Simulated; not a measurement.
Reactions of `N[SiH](O)[Si](N)(Cl)Cl`.

Isolated molecules relaxed with PBE0-D4/def2-TZVP; ΔE leaves out vibrations. CCSD(T)/CBS is the MP2 limit (def2-TZVPP, def2-QZVPP) plus CCSD(T) − MP2 in def2-TZVPP, frozen cores. This one scheme is used for every species, atoms too. Open shells (•) are unrestricted, without spin–orbit coupling. Spin–orbit coupling would lower the free atoms: a little for Cl, O, Si. Each species was taken in one conformer, which may not be the lowest.

Task: Order these by ΔE at CCSD(T)/CBS, lowest first. (Estimate.)
A. `N[SiH](O)[Si](N)(Cl)Cl` + CH₃NH₂ → `CN[SiH](N)O` + `N[SiH](Cl)Cl`
B. `N[SiH](O)[Si](N)(Cl)Cl` → `N[Si](Cl)Cl`• + `N[SiH]O`•
C. `N[SiH](O)[Si](N)(Cl)Cl` + H₂ → `N[Si@H](Cl)[Si@@H](N)O` + HCl
D. `N[SiH](O)[Si](N)(Cl)Cl` + `CS[SiH](N)Cl` → `N[SiH](Cl)[Si](N)(Cl)Cl` + `CS[SiH](N)O`
E. `N[SiH](O)[Si](N)(Cl)Cl` + `N[SiH2]O[SiH2][SiH3]` → `N[SiH2]O[Si](N)(Cl)Cl` + `N[SiH](O)[SiH2][SiH3]`
F. `N[SiH](O)[Si](N)(Cl)Cl` → `N[SiH2]O[Si](N)(Cl)Cl`
G. `N[SiH](O)[Si](N)(Cl)Cl` → `Cl[Si]Cl` + `N[SiH](N)O`
H. `N[SiH](O)[Si](N)(Cl)Cl` → 2 Cl• + 6 H• + 2 N• + O• + 2 Si•

Result: F (-140.0 kJ/mol), A (-78.2 kJ/mol), E (-39.6 kJ/mol), D (-7.4 kJ/mol), C (+84.0 kJ/mol), G (+135.6 kJ/mol), B (+348.5 kJ/mol), H (+4627.8 kJ/mol).

Largest T1 diagnostic: 0.014, for `N[SiH]O`•.

Wall times of runs on species here (2 to 14 atoms): CCSD(T)/def2-QZVPP single point (3 runs), 0.15 to 13 s each on 2 threads; PBE0-D4/def2-TZVP relaxation (17 runs), 0.15 s to 3.9 min each on 2 to 4 threads, plus one NVIDIA H100 GPU for 6 of the runs. They ran on various AMD EPYC and Arm Neoverse processors (where recorded). Some hosts and some GPUs were shared with other jobs. The program was a development build.
